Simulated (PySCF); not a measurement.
PySCF input for H8N2OSi2, SMILES N[SiH2]N[SiH2]O, HF/def2-TZVP. Geometry: PBE-D3(BJ)/def2-SVP. This is a generated structure with no PubChem entry under its InChIKey; it may be hypothetical. The values are those of a single conformer.

```python
import numpy as np
from pyscf import gto, scf, dft, lo
from pyscf.data import radii
from pyscf.prop.polarizability import rks as pol

mol = gto.M(
    atom='''
    N    -1.47637451    1.55562930   -1.66351109
    Si   -1.39910715    0.02445073   -0.83702474
    N    -0.42149173   -0.10257308    0.62511562
    Si    1.11701013   -0.89081462    0.87841299
    O     2.41869523    0.15912325    1.08842035
    H    -2.09595392    2.28653412   -1.30578581
    H    -0.62915808    1.97083169   -2.05921879
    H    -0.79471453   -0.97715753   -1.77573207
    H    -2.82930716   -0.27623118   -0.48561859
    H    -0.79096832    0.39439818    1.44474087
    H     1.30762266   -1.78018526   -0.31987867
    H     1.11175099   -1.65963697    2.16349722
    H     2.60558842    0.72616199    0.31996560
    ''',
    basis='def2-TZVP',
    charge=0,
    spin=0,
    max_memory=1600,
    verbose=4,
)
mf = scf.RHF(mol).density_fit(auxbasis='def2-universal-jkfit')
mf.conv_tol = 1e-10
mf.max_cycle = 100
mf.kernel()
mf.analyze()

# [left out here: the lines that compute and print the populations, bond orders and multipoles]
```

Output:

```
PySCF version 2.14.0

[INPUT] verbose = 4
[INPUT] num. atoms = 13
[INPUT] num. electrons = 58
[INPUT] charge = 0
[INPUT] spin (= nelec alpha-beta = 2S) = 0
[INPUT] symmetry False subgroup None
[INPUT] Mole.unit = angstrom
[INPUT] Symbol           X                Y                Z      unit          X                Y                Z       unit  Magmom
[INPUT]  1 N     -1.476374510000   1.555629300000  -1.663511090000 AA   -2.789943481189   2.939713328349  -3.143580365277 Bohr   0.0
[INPUT]  2 Si    -1.399107150000   0.024450730000  -0.837024740000 AA   -2.643929332421   0.046205183246  -1.581747518085 Bohr   0.0
[INPUT]  3 N     -0.421491730000  -0.102573080000   0.625115620000 AA   -0.796503933469  -0.193835028953   1.181297317988 Bohr   0.0
[INPUT]  4 Si     1.117010130000  -0.890814620000   0.878412990000 AA    2.110843224065  -1.683395659558   1.659959975360 Bohr   0.0
[INPUT]  5 O      2.418695230000   0.159123250000   1.088420350000 AA    4.570671563492   0.300699362551   2.056816369903 Bohr   0.0
[INPUT]  6 H     -2.095953920000   2.286534120000  -1.305785810000 AA   -3.960778878509   4.320923261273  -2.467577558243 Bohr   0.0
[INPUT]  7 H     -0.629158080000   1.970831690000  -2.059218790000 AA   -1.188936460257   3.724332131714  -3.891359543658 Bohr   0.0
[INPUT]  8 H     -0.794714530000  -0.977157530000  -1.775732070000 AA   -1.501792808912  -1.846560112256  -3.355647282907 Bohr   0.0
[INPUT]  9 H     -2.829307160000  -0.276231180000  -0.485618590000 AA   -5.346615654671  -0.522001277265  -0.917686136097 Bohr   0.0
[INPUT] 10 H     -0.790968320000   0.394398180000   1.444740870000 AA   -1.494713498007   0.745304544227   2.730164565266 Bohr   0.0
[INPUT] 11 H      1.307622660000  -1.780185260000  -0.319878670000 AA    2.471048701675  -3.364062592388  -0.604483079390 Bohr   0.0
[INPUT] 12 H      1.111750990000  -1.659636970000   2.163497220000 AA    2.100904889814  -3.136259339503   4.088417217058 Bohr   0.0
[INPUT] 13 H      2.605588420000   0.726161990000   0.319965600000 AA    4.923848507138   1.372247283169   0.604647353282 Bohr   0.0

nuclear repulsion = 298.029698555697
number of shells = 91
number of NR pGTOs = 328
number of NR cGTOs = 215
basis = def2-TZVP
ecp = {}


[settings echo left out]
init E= -766.504643035412
  HOMO = -0.290448645076292  LUMO = 0.0486352566136999  gap/eV = 9.22694
cycle= 1 E= -766.431274224074  delta_E= 0.0734  |g|= 0.62  |ddm|=  2.5
  HOMO = -0.383549001195848  LUMO = 0.100063851363454  gap/eV = 13.15978
cycle= 2 E= -766.506788329127  delta_E= -0.0755  |g|= 0.341  |ddm|= 0.524
  HOMO = -0.402064291279269  LUMO = 0.102347599366024  gap/eV = 13.72575
cycle= 3 E= -766.527295385668  delta_E= -0.0205  |g|= 0.0696  |ddm|= 0.205
  HOMO = -0.398681599089191  LUMO = 0.106527362929642  gap/eV = 13.74744
cycle= 4 E= -766.528760668338  delta_E= -0.00147  |g|= 0.0133  |ddm|= 0.073
  HOMO = -0.397061787399123  LUMO = 0.106451878679644  gap/eV = 13.70130
cycle= 5 E= -766.528819914568  delta_E= -5.92e-05  |g|= 0.00438  |ddm|= 0.0161
  HOMO = -0.398140666046872  LUMO = 0.106269727667987  gap/eV = 13.72571
cycle= 6 E= -766.52882540093  delta_E= -5.49e-06  |g|= 0.00121  |ddm|= 0.00416
  HOMO = -0.397969321717002  LUMO = 0.10632593205302  gap/eV = 13.72257
cycle= 7 E= -766.52882604966  delta_E= -6.49e-07  |g|= 0.000302  |ddm|= 0.0016
  HOMO = -0.3979955994175  LUMO = 0.106322233651383  gap/eV = 13.72319
cycle= 8 E= -766.528826104347  delta_E= -5.47e-08  |g|= 9.61e-05  |ddm|= 0.000527
  HOMO = -0.398000272969994  LUMO = 0.106323104386611  gap/eV = 13.72334
cycle= 9 E= -766.528826108805  delta_E= -4.46e-09  |g|= 3.6e-05  |ddm|= 0.000142
  HOMO = -0.397998654526595  LUMO = 0.106323623142561  gap/eV = 13.72331
cycle= 10 E= -766.528826109376  delta_E= -5.71e-10  |g|= 8.29e-06  |ddm|= 5.11e-05
  HOMO = -0.397999256128255  LUMO = 0.106323373867589  gap/eV = 13.72332
cycle= 11 E= -766.528826109429  delta_E= -5.28e-11  |g|= 2.5e-06  |ddm|= 1.95e-05
  HOMO = -0.39799908382069  LUMO = 0.106323419339137  gap/eV = 13.72331
Extra cycle  E= -766.528826109435  delta_E= -5.91e-12  |g|= 1.17e-06  |ddm|= 4.21e-06
converged SCF energy = -766.528826109435
**** SCF Summaries ****
Total Energy =                        -766.528826109434704
Nuclear Repulsion Energy =             298.029698555697451
One-electron Energy =                -1653.517724993716911
Two-electron Energy =                  588.959200328584757
Two-electron Coulomb Energy =          654.200072938508015
DFT Exchange-Correlation Energy =      -65.240872609923258
HOMO-LUMO gap [eV] =                    13.723314312054733
**** MO energy ****
MO #1   energy= -68.8006503730305  occ= 2
MO #2   energy= -68.7920446368951  occ= 2
MO #3   energy= -20.5547535752875  occ= 2
MO #4   energy= -15.5408385727823  occ= 2
MO #5   energy= -15.5366285410033  occ= 2
MO #6   energy= -6.14249087968957  occ= 2
MO #7   energy= -6.13517553155443  occ= 2
MO #8   energy= -4.24982831917467  occ= 2
MO #9   energy= -4.24968074453431  occ= 2
[...]
pop of  1 Si 6py          0.00002
pop of  1 Si 6pz          0.00003
pop of  1 Si 3dxy         0.00835
pop of  1 Si 3dyz         0.01696
pop of  1 Si 3dz^2        0.01110
pop of  1 Si 3dxz         0.01163
pop of  1 Si 3dx2-y2      0.01526
pop of  1 Si 4dxy         0.00092
pop of  1 Si 4dyz         0.00260
pop of  1 Si 4dz^2        0.00132
pop of  1 Si 4dxz         0.00197
pop of  1 Si 4dx2-y2      0.00235
pop of  1 Si 4f-3         0.00041
pop of  1 Si 4f-2         0.00090
pop of  1 Si 4f-1         0.00104
pop of  1 Si 4f+0         0.00022
pop of  1 Si 4f+1         0.00072
pop of  1 Si 4f+2         0.00120
pop of  1 Si 4f+3         0.00051
pop of  2 N 1s            1.99999
pop of  2 N 2s            1.38112
pop of  2 N 3s            0.00186
pop of  2 N 4s            0.00354
pop of  2 N 5s            0.00025
pop of  2 N 2px           1.48781
pop of  2 N 2py           1.61036
pop of  2 N 2pz           1.36208
pop of  2 N 3px           0.00741
pop of  2 N 3py           0.01694
pop of  2 N 3pz           0.00361
pop of  2 N 4px           0.00377
pop of  2 N 4py           0.00102
pop of  2 N 4pz           0.00299
pop of  2 N 3dxy          0.00171
pop of  2 N 3dyz          0.00088
pop of  2 N 3dz^2         0.00112
pop of  2 N 3dxz          0.00112
pop of  2 N 3dx2-y2       0.00098
pop of  2 N 4dxy          0.00030
pop of  2 N 4dyz          0.00013
pop of  2 N 4dz^2         0.00018
pop of  2 N 4dxz          0.00036
pop of  2 N 4dx2-y2       0.00022
pop of  2 N 4f-3          0.00042
pop of  2 N 4f-2          0.00030
pop of  2 N 4f-1          0.00030
pop of  2 N 4f+0          0.00010
pop of  2 N 4f+1          0.00051
pop of  2 N 4f+2          0.00021
pop of  2 N 4f+3          0.00028
pop of  3 Si 1s           2.00000
pop of  3 Si 2s           1.99988
pop of  3 Si 3s           0.90555
pop of  3 Si 4s           0.00395
pop of  3 Si 5s           0.00008
pop of  3 Si 2px          1.99999
pop of  3 Si 2py          2.00000
pop of  3 Si 2pz          2.00000
pop of  3 Si 3px          0.47753
pop of  3 Si 3py          0.59089
pop of  3 Si 3pz          0.79338
pop of  3 Si 4px          0.00940
pop of  3 Si 4py          0.01023
pop of  3 Si 4pz          0.00998
pop of  3 Si 5px          0.00185
pop of  3 Si 5py          0.00097
pop of  3 Si 5pz          0.00042
pop of  3 Si 6px          0.00005
pop of  3 Si 6py          0.00001
pop of  3 Si 6pz          0.00000
pop of  3 Si 3dxy         0.01390
pop of  3 Si 3dyz         0.01796
pop of  3 Si 3dz^2        0.01105
pop of  3 Si 3dxz         0.00489
pop of  3 Si 3dx2-y2      0.01768
pop of  3 Si 4dxy         0.00243
pop of  3 Si 4dyz         0.00311
pop of  3 Si 4dz^2        0.00233
pop of  3 Si 4dxz         0.00099
pop of  3 Si 4dx2-y2      0.00175
pop of  3 Si 4f-3         0.00113
pop of  3 Si 4f-2         0.00051
pop of  3 Si 4f-1         0.00108
pop of  3 Si 4f+0         0.00026
pop of  3 Si 4f+1         0.00037
pop of  3 Si 4f+2         0.00025
pop of  3 Si 4f+3         0.00171
pop of  4 O 1s            1.99999
pop of  4 O 2s            1.65493
pop of  4 O 3s            0.00308
pop of  4 O 4s            0.00155
pop of  4 O 5s            0.00012
pop of  4 O 2px           1.77604
pop of  4 O 2py           1.67713
pop of  4 O 2pz           1.66357
pop of  4 O 3px           0.00461
pop of  4 O 3py           0.00492
pop of  4 O 3pz           0.00401
pop of  4 O 4px           0.00289
pop of  4 O 4py           0.00197
pop of  4 O 4pz           0.00151
pop of  4 O 3dxy          0.00285
pop of  4 O 3dyz          0.00331
pop of  4 O 3dz^2         0.00352
pop of  4 O 3dxz          0.00211
pop of  4 O 3dx2-y2       0.00140
pop of  4 O 4dxy          0.00044
pop of  4 O 4dyz          0.00014
pop of  4 O 4dz^2         0.00024
pop of  4 O 4dxz          0.00026
pop of  4 O 4dx2-y2       0.00020
pop of  4 O 4f-3          0.00023
pop of  4 O 4f-2          0.00018
pop of  4 O 4f-1          0.00032
pop of  4 O 4f+0          0.00001
pop of  4 O 4f+1          0.00005
pop of  4 O 4f+2          0.00009
pop of  4 O 4f+3          0.00015
pop of  5 H 1s            0.76113
pop of  5 H 2s            0.00531
pop of  5 H 3s            0.00307
pop of  5 H 2px           0.00089
pop of  5 H 2py           0.00064
pop of  5 H 2pz           0.00130
pop of  6 H 1s            0.76546
pop of  6 H 2s            0.00525
pop of  6 H 3s            0.00303
pop of  6 H 2px           0.00099
pop of  6 H 2py           0.00031
pop of  6 H 2pz           0.00147
pop of  7 H 1s            1.15040
pop of  7 H 2s            0.00258
pop of  7 H 3s            0.00107
pop of  7 H 2px           0.00104
pop of  7 H 2py           0.00250
pop of  7 H 2pz           0.00229
pop of  8 H 1s            1.15489
pop of  8 H 2s            0.00266
pop of  8 H 3s            0.00127
pop of  8 H 2px           0.00505
pop of  8 H 2py           0.00033
pop of  8 H 2pz           0.00048
pop of  9 H 1s            0.76172
pop of  9 H 2s            0.00468
pop of  9 H 3s            0.00285
pop of  9 H 2px           0.00064
pop of  9 H 2py           0.00119
pop of  9 H 2pz           0.00088
pop of  10 H 1s           1.15858
pop of  10 H 2s           0.00262
pop of  10 H 3s           0.00144
pop of  10 H 2px          0.00023
pop of  10 H 2py          0.00213
pop of  10 H 2pz          0.00383
pop of  11 H 1s           1.15013
pop of  11 H 2s           0.00313
pop of  11 H 3s           0.00125
pop of  11 H 2px          0.00016
pop of  11 H 2py          0.00151
pop of  11 H 2pz          0.00465
pop of  12 H 1s           0.64013
pop of  12 H 2s           0.00728
pop of  12 H 3s           0.00491
pop of  12 H 2px          0.00143
pop of  12 H 2py          0.00136
pop of  12 H 2pz          0.00116
 [note: PySCF takes these on meta-Lowdin orbitals]
 ** Mulliken atomic charges  **
charge of    0N =     -0.77628
charge of    1Si =      0.99691
charge of    2N =     -0.89189
charge of    3Si =      1.11443
charge of    4O =     -0.81184
charge of    5H =      0.22765
charge of    6H =      0.22348
charge of    7H =     -0.15990
charge of    8H =     -0.16468
charge of    9H =      0.22804
charge of   10H =     -0.16883
charge of   11H =     -0.16084
charge of   12H =      0.34373
Dipole moment(X, Y, Z, Debye): -0.52490,  2.04521, -0.56487
Mulliken charges [-0.7433  0.6265 -0.7254  0.6909 -0.6551  0.2504  0.244  -0.0555 -0.0683
  0.237  -0.0695 -0.0697  0.3379] spin [0. 0. 0. 0. 0. 0. 0. 0. 0. 0. 0. 0. 0.]
lowdin charges [-0.3139  0.1746 -0.2619  0.1694 -0.208   0.1551  0.1524 -0.0491 -0.0571
  0.1755 -0.0579 -0.0584  0.1793] spin [0. 0. 0. 0. 0. 0. 0. 0. 0. 0. 0. 0. 0.]
meta_lowdin charges [-0.7763  0.9969 -0.8919  1.1144 -0.8118  0.2277  0.2235 -0.1599 -0.1647
  0.228  -0.1688 -0.1608  0.3437] spin [0. 0. 0. 0. 0. 0. 0. 0. 0. 0. 0. 0. 0.]
IAO charges [-0.8981  1.1826 -1.0391  1.2803 -0.8551  0.2598  0.2555 -0.1955 -0.2007
  0.2586 -0.209  -0.1996  0.3602] spin [0. 0. 0. 0. 0. 0. 0. 0. 0. 0. 0. 0. 0.]
bond order N1-Si2: Mayer 1.076, Wiberg (Lowdin) 1.501
bond order Si2-N3: Mayer 1.009, Wiberg (Lowdin) 1.357
bond order Si2-Si4: Mayer 0.033, Wiberg (Lowdin) 0.193
bond order N3-Si4: Mayer 1.062, Wiberg (Lowdin) 1.402
bond order Si4-O5: Mayer 1.048, Wiberg (Lowdin) 1.585
bond order N1-H6: Mayer 0.918, Wiberg (Lowdin) 0.962
bond order N1-H7: Mayer 0.919, Wiberg (Lowdin) 0.965
bond order Si2-H8: Mayer 0.985, Wiberg (Lowdin) 0.923
bond order Si2-H9: Mayer 0.983, Wiberg (Lowdin) 0.930
bond order N3-H10: Mayer 0.901, Wiberg (Lowdin) 0.892
bond order Si4-H11: Mayer 0.971, Wiberg (Lowdin) 0.932
bond order Si4-H12: Mayer 0.976, Wiberg (Lowdin) 0.939
bond order Si4-H13: Mayer 0.026, Wiberg (Lowdin) 0.104
bond order O5-H13: Mayer 0.873, Wiberg (Lowdin) 1.023
dipole / D [-0.5249  2.0452 -0.5649] traceless quadrupole (Buckingham) / D A [[ -3.6089  -0.5939 -12.2134]
 [ -0.5939   7.2023  -1.5732]
 [-12.2134  -1.5732  -3.5935]]
ESP charges [-1.1737  0.9505 -1.0913  0.884  -0.7602  0.4199  0.4338 -0.1256 -0.1612
  0.4568 -0.1556 -0.1333  0.4557]
Isotropic polarizability 62.6746690162
Polarizability anisotropy 4.21521531163
 [note: both in bohr^3. This anisotropy is taken from the diagonal elements alone and depends on the axes; the off-diagonal elements (xy -3.34, xz 4.52, yz -4.13) make the true, rotation-invariant anisotropy much larger]
```

The run converged.

Cost: around 40 core-seconds (rough).
